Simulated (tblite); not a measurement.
Record of a relaxation.

C4H12AlNSe.
Numbering: `[CH2:1]=[CH:2][Al@@H-:3]([NH3+:4])[CH2:5][Se:6][CH3:7]` (hydrogens: H8, H9 on C1; H10 on C2; H11 on Al3; H12, H13, H14 on N4; H15, H16 on C5; H17, H18, H19 on C7)
Bond orders are those of one Lewis drawing.

Computed with GFN2-xTB (tblite), gas phase: L-BFGS steps from a force-field or distance-geometry start until the largest atomic force falls under 0.01 eV/Å. 10 of its 152 geometries are shown.

Step 0: E = -591.9519 eV, largest atomic force 2.442 eV/Å
```
atom  x, y, z in Å  |  force x, y, z in eV/Å
C1     -1.515    0.947    2.318   -0.667   0.384  -0.783
C2     -1.878    0.689    1.051    0.642  -0.585   0.119
Al3    -1.072   -0.831    0.073   -0.226  -0.352   2.406
N4     -1.798   -0.866   -1.709   -0.686  -0.489  -0.950
C5      0.893   -0.603   -0.011   -0.369  -0.398  -0.025
Se6     1.307    1.083   -0.903    0.527  -0.364   0.205
C7      3.228    0.799   -0.707    0.817   0.098   0.213
H8     -1.965    1.794    2.845    0.312  -0.330   0.185
H9     -0.786    0.335    2.838   -0.201   0.189  -0.111
H10    -2.608    1.308    0.562   -0.517   0.758   0.247
H11    -1.427   -2.195    0.819    0.084   0.031  -0.615
H12    -1.245   -1.534   -2.289   -0.539   0.560   0.266
H13    -2.796   -1.194   -1.663    1.027   0.385  -0.213
H14    -1.756    0.079   -2.127   -0.070  -0.490   0.039
H15     1.326   -1.437   -0.591    0.514   0.294   0.159
H16     1.300   -0.598    1.025    0.016   0.071  -0.724
H17     3.525   -0.132   -1.226   -0.212   0.444   0.252
H18     3.771    1.649   -1.146   -0.157  -0.284   0.160
H19     3.486    0.718    0.378   -0.296   0.078  -0.830
```

Step 17: E = -592.4878 eV, largest atomic force 0.125 eV/Å
```
atom  x, y, z in Å  |  force x, y, z in eV/Å
C1     -1.591    0.988    2.296    0.013   0.007   0.002
C2     -2.014    0.719    1.057    0.014   0.025  -0.002
Al3    -1.124   -0.870    0.270   -0.011  -0.096   0.052
N4     -1.807   -0.896   -1.659    0.009   0.032   0.001
C5      0.873   -0.671   -0.037    0.016   0.025  -0.007
Se6     1.367    1.004   -0.945    0.115   0.033  -0.024
C7      3.308    0.813   -0.722   -0.077   0.014  -0.027
H8     -1.912    1.842    2.882   -0.027  -0.002   0.016
H9     -0.878    0.338    2.789    0.001  -0.003   0.013
H10    -2.731    1.438    0.651   -0.017  -0.025  -0.023
H11    -1.467   -2.331    0.652   -0.009  -0.041   0.013
H12    -1.270   -1.526   -2.250    0.029  -0.010   0.010
H13    -2.785   -1.168   -1.716   -0.027   0.024   0.002
H14    -1.710    0.046   -2.034    0.016   0.042  -0.035
H15     1.417   -1.447   -0.593   -0.093  -0.083   0.002
H16     1.375   -0.603    0.939   -0.006   0.020   0.033
H17     3.620   -0.100   -1.227    0.046   0.056   0.023
H18     3.793    1.680   -1.161    0.005  -0.040   0.010
H19     3.527    0.753    0.344    0.005   0.021  -0.058
```

Step 34: E = -592.5101 eV, largest atomic force 0.130 eV/Å
```
atom  x, y, z in Å  |  force x, y, z in eV/Å
C1     -1.628    0.988    2.323    0.005   0.044   0.019
C2     -2.059    0.673    1.099    0.064   0.037  -0.012
Al3    -1.144   -0.892    0.308   -0.009  -0.097  -0.086
N4     -1.794   -0.841   -1.645    0.030   0.002   0.072
C5      0.851   -0.678   -0.030   -0.004  -0.023  -0.014
Se6     1.409    0.907   -1.066    0.044  -0.042   0.070
C7      3.343    0.815   -0.757   -0.003   0.017  -0.025
H8     -1.963    1.853    2.880   -0.024   0.043   0.056
H9     -0.897    0.372    2.835   -0.032  -0.025  -0.005
H10    -2.778    1.374    0.666   -0.056  -0.040   0.023
H11    -1.461   -2.383    0.628    0.009   0.048  -0.014
H12    -1.251   -1.510   -2.188   -0.024   0.016  -0.012
H13    -2.781   -1.064   -1.749    0.028   0.028  -0.029
H14    -1.622    0.088   -2.029    0.004  -0.023   0.005
H15     1.308   -1.532   -0.552    0.027  -0.025   0.027
H16     1.384   -0.589    0.928    0.013   0.044  -0.037
H17     3.747   -0.081   -1.225   -0.020   0.005   0.006
H18     3.781    1.702   -1.205    0.033  -0.004  -0.028
H19     3.544    0.807    0.313   -0.082  -0.005  -0.016
```

Step 50: E = -592.5389 eV, largest atomic force 0.082 eV/Å
```
atom  x, y, z in Å  |  force x, y, z in eV/Å
C1     -1.704    1.012    2.412    0.034  -0.005   0.001
C2     -2.056    0.612    1.187    0.017   0.053   0.012
Al3    -1.123   -0.911    0.317    0.025  -0.043  -0.002
N4     -1.743   -0.742   -1.635   -0.026   0.037  -0.062
C5      0.879   -0.747   -0.046   -0.001   0.024  -0.007
Se6     1.441    0.683   -1.301   -0.045  -0.041   0.055
C7      3.335    0.795   -0.841    0.042  -0.026   0.030
H8     -2.166    1.835    2.947   -0.028  -0.017  -0.045
H9     -0.906    0.518    2.950    0.025  -0.031   0.023
H10    -2.872    1.190    0.739   -0.042   0.001  -0.017
H11    -1.460   -2.403    0.581   -0.021  -0.011  -0.023
H12    -1.258   -1.467   -2.162    0.009  -0.007   0.013
H13    -2.737   -0.811   -1.846    0.035   0.004   0.045
H14    -1.404    0.157   -1.982    0.006  -0.012   0.037
H15     1.351   -1.672   -0.416   -0.006   0.076   0.025
H16     1.396   -0.499    0.893    0.012   0.024  -0.058
H17     3.842   -0.105   -1.187    0.011   0.034   0.030
H18     3.757    1.676   -1.318   -0.041  -0.047  -0.037
H19     3.418    0.889    0.241   -0.004  -0.013  -0.021
```

Step 67: E = -592.5520 eV, largest atomic force 0.079 eV/Å
```
atom  x, y, z in Å  |  force x, y, z in eV/Å
C1     -1.726    0.995    2.422    0.022   0.005  -0.004
C2     -2.067    0.563    1.204   -0.001   0.033   0.010
Al3    -1.109   -0.940    0.321   -0.011  -0.033  -0.007
N4     -1.687   -0.678   -1.621   -0.020   0.009  -0.008
C5      0.893   -0.743   -0.001    0.020  -0.009   0.041
Se6     1.432    0.591   -1.354   -0.024   0.016  -0.025
C7      3.316    0.763   -0.884    0.024   0.014   0.023
H8     -2.228    1.801    2.950    0.015  -0.056  -0.054
H9     -0.897    0.549    2.958   -0.039   0.017  -0.006
H10    -2.918    1.088    0.751    0.011  -0.007   0.054
H11    -1.506   -2.436    0.471    0.017   0.015   0.002
H12    -1.258   -1.413   -2.181   -0.032   0.015  -0.002
H13    -2.692   -0.689   -1.781    0.025   0.002  -0.046
H14    -1.310    0.213   -1.949   -0.034  -0.009   0.005
H15     1.407   -1.672   -0.293   -0.004   0.018   0.043
H16     1.393   -0.392    0.914    0.011  -0.022   0.009
H17     3.839   -0.162   -1.119   -0.007   0.029  -0.004
H18     3.727    1.592   -1.454    0.027  -0.035  -0.028
H19     3.385    0.979    0.181   -0.002  -0.001  -0.004
```

Step 84: E = -592.5640 eV, largest atomic force 0.061 eV/Å
```
atom  x, y, z in Å  |  force x, y, z in eV/Å
C1     -1.736    0.959    2.417    0.005  -0.002  -0.006
C2     -2.095    0.489    1.220    0.002  -0.009   0.004
Al3    -1.101   -0.975    0.310   -0.001   0.018  -0.021
N4     -1.682   -0.599   -1.633    0.004  -0.016   0.017
C5      0.916   -0.727    0.117   -0.012   0.025  -0.054
Se6     1.430    0.490   -1.356   -0.021  -0.018  -0.004
C7      3.319    0.733   -0.938    0.002   0.002   0.001
H8     -2.260    1.752    2.940    0.000  -0.026  -0.002
H9     -0.875    0.560    2.938    0.007   0.015  -0.003
H10    -2.988    0.964    0.794   -0.009   0.012   0.010
H11    -1.494   -2.477    0.338    0.002  -0.006   0.003
H12    -1.287   -1.316   -2.240    0.007   0.016   0.010
H13    -2.686   -0.566   -1.792    0.003  -0.011   0.005
H14    -1.283    0.296   -1.916   -0.002   0.001   0.007
H15     1.481   -1.653   -0.069   -0.006  -0.009   0.000
H16     1.371   -0.267    1.005   -0.023   0.017   0.022
H17     3.828   -0.226   -1.008    0.008  -0.004   0.004
H18     3.729    1.433   -1.661    0.022  -0.009   0.012
H19     3.403    1.138    0.069    0.012   0.006  -0.003
```

Step 101: E = -592.5737 eV, largest atomic force 0.106 eV/Å
```
atom  x, y, z in Å  |  force x, y, z in eV/Å
C1     -1.740    0.913    2.428    0.011   0.063  -0.047
C2     -2.141    0.422    1.253   -0.062  -0.013  -0.017
Al3    -1.118   -0.983    0.287    0.078   0.056  -0.045
N4     -1.687   -0.542   -1.638   -0.022  -0.020   0.000
C5      0.895   -0.653    0.124   -0.029  -0.052   0.064
Se6     1.495    0.383   -1.446   -0.003   0.002  -0.009
C7      3.366    0.679   -0.974   -0.050  -0.044   0.013
H8     -2.299    1.654    2.990    0.021  -0.017   0.039
H9     -0.803    0.607    2.870   -0.003  -0.012   0.042
H10    -3.103    0.815    0.903    0.005  -0.024   0.013
H11    -1.483   -2.490    0.279    0.002  -0.023  -0.002
H12    -1.242   -1.202   -2.275    0.012   0.036   0.015
H13    -2.686   -0.537   -1.833    0.040   0.011   0.006
H14    -1.310    0.385   -1.842   -0.023  -0.036  -0.016
H15     1.505   -1.570    0.103   -0.032   0.023   0.012
H16     1.247   -0.074    0.994    0.023   0.010  -0.081
H17     3.867   -0.280   -0.856   -0.020  -0.029   0.009
H18     3.823    1.237   -1.786    0.018   0.044   0.020
H19     3.404    1.246   -0.046    0.032   0.023  -0.015
```

Step 117: E = -592.5843 eV, largest atomic force 0.080 eV/Å
```
atom  x, y, z in Å  |  force x, y, z in eV/Å
C1     -1.738    0.871    2.432    0.008   0.017   0.034
C2     -2.217    0.340    1.305   -0.009   0.013  -0.033
Al3    -1.122   -0.949    0.265   -0.015   0.009  -0.042
N4     -1.688   -0.480   -1.655    0.004  -0.013  -0.016
C5      0.869   -0.534    0.129    0.049   0.021   0.060
Se6     1.565    0.247   -1.548   -0.027   0.015  -0.009
C7      3.402    0.596   -0.993   -0.001  -0.023  -0.005
H8     -2.302    1.538    3.074    0.012   0.002   0.021
H9     -0.729    0.657    2.764   -0.033   0.014  -0.003
H10    -3.250    0.620    1.068    0.006  -0.014   0.014
H11    -1.425   -2.470    0.210    0.010  -0.017  -0.017
H12    -1.155   -1.061   -2.302    0.022  -0.003   0.024
H13    -2.674   -0.573   -1.889    0.003   0.018   0.015
H14    -1.404    0.486   -1.818   -0.015  -0.008  -0.004
H15     1.478   -1.437    0.290    0.005   0.019  -0.014
H16     1.187    0.186    0.900   -0.024  -0.036  -0.026
H17     3.853   -0.343   -0.680    0.029  -0.010   0.010
H18     3.938    1.005   -1.845    0.006   0.001  -0.011
H19     3.402    1.312   -0.173   -0.029  -0.004   0.003
```

Step 134: E = -592.5878 eV, largest atomic force 0.031 eV/Å
```
atom  x, y, z in Å  |  force x, y, z in eV/Å
C1     -1.752    0.863    2.452   -0.006  -0.013   0.008
C2     -2.237    0.304    1.341    0.006  -0.002  -0.013
Al3    -1.121   -0.927    0.250   -0.010   0.008   0.014
N4     -1.680   -0.433   -1.661    0.006  -0.013   0.011
C5      0.866   -0.487    0.138    0.006  -0.004   0.014
Se6     1.587    0.165   -1.584   -0.030   0.009  -0.001
C7      3.410    0.545   -1.013    0.018  -0.003  -0.004
H8     -2.336    1.475    3.131    0.000   0.010  -0.005
H9     -0.715    0.731    2.735   -0.005   0.004   0.004
H10    -3.299    0.497    1.155    0.007  -0.009   0.013
H11    -1.401   -2.453    0.132   -0.004   0.007  -0.005
H12    -1.102   -1.012   -2.269    0.005   0.008  -0.017
H13    -2.654   -0.568   -1.923   -0.006   0.003   0.000
H14    -1.427    0.539   -1.840    0.004  -0.006  -0.008
H15     1.486   -1.364    0.376   -0.005   0.002   0.004
H16     1.157    0.293    0.858   -0.005  -0.002  -0.014
H17     3.857   -0.370   -0.630    0.007  -0.005   0.004
H18     3.968    0.901   -1.875   -0.001   0.010   0.009
H19     3.383    1.310   -0.238    0.012  -0.004  -0.013
```

Step 151: E = -592.5888 eV, largest atomic force 0.009 eV/Å
```
atom  x, y, z in Å  |  force x, y, z in eV/Å
C1     -1.762    0.857    2.465    0.000   0.000  -0.001
C2     -2.249    0.274    1.367    0.000  -0.002  -0.002
Al3    -1.123   -0.918    0.245    0.003  -0.001  -0.004
N4     -1.670   -0.413   -1.671    0.000  -0.001   0.005
C5      0.860   -0.454    0.151   -0.003   0.002   0.002
Se6     1.594    0.141   -1.585   -0.004   0.004  -0.002
C7      3.425    0.516   -1.027    0.008   0.002  -0.001
H8     -2.357    1.445    3.155   -0.001  -0.004  -0.005
H9     -0.714    0.775    2.722    0.002   0.003   0.001
H10    -3.324    0.415    1.212   -0.006  -0.004  -0.005
H11    -1.404   -2.441    0.087    0.004   0.006   0.004
H12    -1.079   -0.978   -2.281    0.000  -0.002   0.003
H13    -2.640   -0.570   -1.935   -0.007  -0.001   0.001
H14    -1.439    0.563   -1.852    0.005   0.006   0.004
H15     1.488   -1.312    0.433    0.000  -0.001   0.000
H16     1.128    0.358    0.843    0.002   0.001   0.000
H17     3.863   -0.392   -0.617   -0.001  -0.009   0.001
H18     3.984    0.840   -1.901    0.000   0.002  -0.008
H19     3.410    1.305   -0.278   -0.001  -0.001   0.005
```

Problem. Summarise the path.

Solution. The energy falls by 61.45 kJ/mol from step 0 to step 151; nine tenths of that is first reached at step 42. It falls at every step. The largest force goes from 2.442 to 0.009 eV/Å. Among the bonds Al3–N4 changes most, from 1.925 to 2.055 Å; the atoms move by 0.770 Å rms after alignment.

Problem. Follow the three bonds and two angles with the largest change from start to end.

Solution. 
```json
{"step": "0", "E above end (kJ/mol)": "61.45", "largest force (eV/Å)": "2.442", "Al3–N4 (Å)": "1.925", "Al3–C5 (Å)": "1.980", "Al3–H11 (Å)": "1.595", "N4–Al3–H11 (°)": "109.5", "C2–Al3–H11 (°)": "109.6"}
{"step": "7", "E above end (kJ/mol)": "14.34", "largest force (eV/Å)": "0.248", "Al3–N4 (Å)": "2.091", "Al3–C5 (Å)": "2.005", "Al3–H11 (Å)": "1.552", "N4–Al3–H11 (°)": "102.5", "C2–Al3–H11 (°)": "123.1"}
{"step": "13", "E above end (kJ/mol)": "11.28", "largest force (eV/Å)": "0.157", "Al3–N4 (Å)": "2.071", "Al3–C5 (Å)": "2.030", "Al3–H11 (Å)": "1.550", "N4–Al3–H11 (°)": "101.5", "C2–Al3–H11 (°)": "123.4"}
{"step": "20", "E above end (kJ/mol)": "9.31", "largest force (eV/Å)": "0.079", "Al3–N4 (Å)": "2.047", "Al3–C5 (Å)": "2.036", "Al3–H11 (Å)": "1.545", "N4–Al3–H11 (°)": "97.9", "C2–Al3–H11 (°)": "124.5"}
{"step": "26", "E above end (kJ/mol)": "8.37", "largest force (eV/Å)": "0.090", "Al3–N4 (Å)": "2.046", "Al3–C5 (Å)": "2.032", "Al3–H11 (Å)": "1.555", "N4–Al3–H11 (°)": "97.9", "C2–Al3–H11 (°)": "125.6"}
{"step": "33", "E above end (kJ/mol)": "7.76", "largest force (eV/Å)": "0.141", "Al3–N4 (Å)": "2.056", "Al3–C5 (Å)": "2.036", "Al3–H11 (Å)": "1.556", "N4–Al3–H11 (°)": "98.6", "C2–Al3–H11 (°)": "125.8"}
{"step": "39", "E above end (kJ/mol)": "6.53", "largest force (eV/Å)": "0.114", "Al3–N4 (Å)": "2.051", "Al3–C5 (Å)": "2.036", "Al3–H11 (Å)": "1.548", "N4–Al3–H11 (°)": "101.1", "C2–Al3–H11 (°)": "125.1"}
{"step": "46", "E above end (kJ/mol)": "5.43", "largest force (eV/Å)": "0.108", "Al3–N4 (Å)": "2.063", "Al3–C5 (Å)": "2.038", "Al3–H11 (Å)": "1.548", "N4–Al3–H11 (°)": "100.4", "C2–Al3–H11 (°)": "124.5"}
{"step": "53", "E above end (kJ/mol)": "4.41", "largest force (eV/Å)": "0.093", "Al3–N4 (Å)": "2.055", "Al3–C5 (Å)": "2.041", "Al3–H11 (Å)": "1.555", "N4–Al3–H11 (°)": "99.4", "C2–Al3–H11 (°)": "123.8"}
{"step": "59", "E above end (kJ/mol)": "4.21", "largest force (eV/Å)": "0.043", "Al3–N4 (Å)": "2.050", "Al3–C5 (Å)": "2.039", "Al3–H11 (Å)": "1.554", "N4–Al3–H11 (°)": "99.2", "C2–Al3–H11 (°)": "124.0"}
{"step": "66", "E above end (kJ/mol)": "3.63", "largest force (eV/Å)": "0.061", "Al3–N4 (Å)": "2.046", "Al3–C5 (Å)": "2.038", "Al3–H11 (Å)": "1.553", "N4–Al3–H11 (°)": "98.3", "C2–Al3–H11 (°)": "124.1"}
{"step": "72", "E above end (kJ/mol)": "3.16", "largest force (eV/Å)": "0.061", "Al3–N4 (Å)": "2.045", "Al3–C5 (Å)": "2.038", "Al3–H11 (Å)": "1.552", "N4–Al3–H11 (°)": "97.9", "C2–Al3–H11 (°)": "124.2"}
{"step": "79", "E above end (kJ/mol)": "2.64", "largest force (eV/Å)": "0.065", "Al3–N4 (Å)": "2.050", "Al3–C5 (Å)": "2.040", "Al3–H11 (Å)": "1.556", "N4–Al3–H11 (°)": "97.4", "C2–Al3–H11 (°)": "124.3"}
{"step": "85", "E above end (kJ/mol)": "2.36", "largest force (eV/Å)": "0.067", "Al3–N4 (Å)": "2.062", "Al3–C5 (Å)": "2.040", "Al3–H11 (Å)": "1.554", "N4–Al3–H11 (°)": "97.0", "C2–Al3–H11 (°)": "125.3"}
{"step": "92", "E above end (kJ/mol)": "2.11", "largest force (eV/Å)": "0.037", "Al3–N4 (Å)": "2.053", "Al3–C5 (Å)": "2.039", "Al3–H11 (Å)": "1.553", "N4–Al3–H11 (°)": "97.3", "C2–Al3–H11 (°)": "126.0"}
{"step": "98", "E above end (kJ/mol)": "1.83", "largest force (eV/Å)": "0.071", "Al3–N4 (Å)": "2.048", "Al3–C5 (Å)": "2.038", "Al3–H11 (Å)": "1.554", "N4–Al3–H11 (°)": "97.4", "C2–Al3–H11 (°)": "125.6"}
{"step": "105", "E above end (kJ/mol)": "1.10", "largest force (eV/Å)": "0.065", "Al3–N4 (Å)": "2.051", "Al3–C5 (Å)": "2.040", "Al3–H11 (Å)": "1.554", "N4–Al3–H11 (°)": "98.4", "C2–Al3–H11 (°)": "123.0"}
{"step": "112", "E above end (kJ/mol)": "0.69", "largest force (eV/Å)": "0.051", "Al3–N4 (Å)": "2.051", "Al3–C5 (Å)": "2.043", "Al3–H11 (Å)": "1.554", "N4–Al3–H11 (°)": "98.7", "C2–Al3–H11 (°)": "122.2"}
{"step": "118", "E above end (kJ/mol)": "0.37", "largest force (eV/Å)": "0.067", "Al3–N4 (Å)": "2.057", "Al3–C5 (Å)": "2.037", "Al3–H11 (Å)": "1.552", "N4–Al3–H11 (°)": "97.5", "C2–Al3–H11 (°)": "123.4"}
{"step": "125", "E above end (kJ/mol)": "0.23", "largest force (eV/Å)": "0.022", "Al3–N4 (Å)": "2.054", "Al3–C5 (Å)": "2.037", "Al3–H11 (Å)": "1.554", "N4–Al3–H11 (°)": "97.2", "C2–Al3–H11 (°)": "123.8"}
{"step": "131", "E above end (kJ/mol)": "0.15", "largest force (eV/Å)": "0.035", "Al3–N4 (Å)": "2.052", "Al3–C5 (Å)": "2.038", "Al3–H11 (Å)": "1.558", "N4–Al3–H11 (°)": "97.1", "C2–Al3–H11 (°)": "123.4"}
{"step": "138", "E above end (kJ/mol)": "0.06", "largest force (eV/Å)": "0.017", "Al3–N4 (Å)": "2.052", "Al3–C5 (Å)": "2.038", "Al3–H11 (Å)": "1.555", "N4–Al3–H11 (°)": "96.1", "C2–Al3–H11 (°)": "123.1"}
{"step": "144", "E above end (kJ/mol)": "0.03", "largest force (eV/Å)": "0.013", "Al3–N4 (Å)": "2.054", "Al3–C5 (Å)": "2.038", "Al3–H11 (Å)": "1.556", "N4–Al3–H11 (°)": "95.9", "C2–Al3–H11 (°)": "123.0"}
{"step": "151", "E above end (kJ/mol)": "0.00", "largest force (eV/Å)": "0.009", "Al3–N4 (Å)": "2.055", "Al3–C5 (Å)": "2.039", "Al3–H11 (Å)": "1.557", "N4–Al3–H11 (°)": "95.6", "C2–Al3–H11 (°)": "122.8"}
```

What follows is the cost of the whole relaxation. Hardware: one thread of an Intel Xeon 6975P-C, shared host. Cost: 1.0 s.
